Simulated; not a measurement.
The gradient vanishes at this geometry of [AlI3]+.

```xyz
4

Al    -0.0013     0.2674    -0.1409
I     -1.6461    -1.6130     0.1771
I     -0.0134     2.3871    -1.2616
I      1.6607    -1.0413     1.2254
```
Charge +1, spin multiplicity 2.

Problem. A frequency calculation with B3LYP (VWN5)/def2-TZVP with def2 ECPs, unrestricted follows. What does it show?

Solution. Minimum. Harmonic wavenumbers (cm⁻¹): 55, 62, 113, 157, 284, 489. No other multiplicity that converged ends lower. At this point <S²> = 0.75. Spin–orbit coupling is left out, which matters for heavy atoms.
